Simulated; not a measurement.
Consider the ligand exchange at the Sn–C bond: `N#[C][SnH]([Cl])[Cl]` + HBr → `[Cl][SnH]([Cl])[Br]` + `C#N`.

Isolated molecules relaxed with PBE0-D4/def2-TZVP; ΔE leaves out vibrations. CBS: MP2 limit from def2 TZ/QZ plus the TZ coupled-cluster correction, frozen cores. This one scheme is used for every species. DFT in def2-TZVPP. Elements past krypton have def2 core potentials. For Br, Sn outer-core shells are correlated without core-valence functions, which leaves a few kJ/mol of doubt a bond. Scalar relativity is left out up to krypton.

| level | ΔE (kJ/mol) | difference from CCSD(T)/CBS |
| --- | --- | --- |
| PBE0-D4 | -94.0 | -2.0 |
| CAM-B3LYP-D4 | -90.0 | 2.0 |
| PBE-QIDH | -90.3 | 1.7 |
| BLYP | -91.6 | 0.4 |
| PBE0 | -93.2 | -1.2 |
| r2SCAN0 | -96.0 | -4.0 |
| CCSD(T)/def2-SVP | -83.6 | 8.4 |
| MP2/def2-QZVPP | -91.2 | 0.8 |
| SCS-MP2/def2-QZVPP | -88.4 | 3.6 |
| CCSD/CBS(def2) | -93.6 | -1.6 |
| CCSD(T)/CBS | -92.0 | 0 |

What do rigid-rotor, harmonic-oscillator terms from PBE0-D4/def2-TZVP frequencies (298.15 K, 1 bar) make of the CCSD(T)/CBS value? (Estimate.)

Computed: ΔZPE = +8.8 kJ/mol, ΔH = -84.6 kJ/mol, ΔS = -2 J/(mol·K), ΔG = -84.0 kJ/mol.

Largest T1 diagnostic among the species: 0.014.

In def2-TZVPP, CCSD(T) changes the Hartree–Fock value by +16.5 kJ/mol (the triples alone add +1.6 kJ/mol) and MP2 changes it by +12.1 kJ/mol. At CCSD(T), def2-SVP lies +8.4 kJ/mol from the extrapolated value and def2-TZVPP +12.5 kJ/mol.

CCSD(T)/CBS has its own doubt, a few kJ/mol and more with outer-core shells, so smaller differences from it don't rank the levels.

Wall times of runs on species here (2 to 6 atoms): PBE0-D4/def2-TZVPP single point (4 runs), 0.3 to 4.7 s each on 2 to 4 threads; PBE0-D4/def2-TZVP vibrational analysis (4 runs), 3.5 s to 1.8 min each on 2 to 4 threads, plus one NVIDIA H100 GPU for one of the runs. They ran on AMD EPYC 7R13 or Arm Neoverse V1 (where recorded). Some hosts and some GPUs were shared, and the program was a development build.
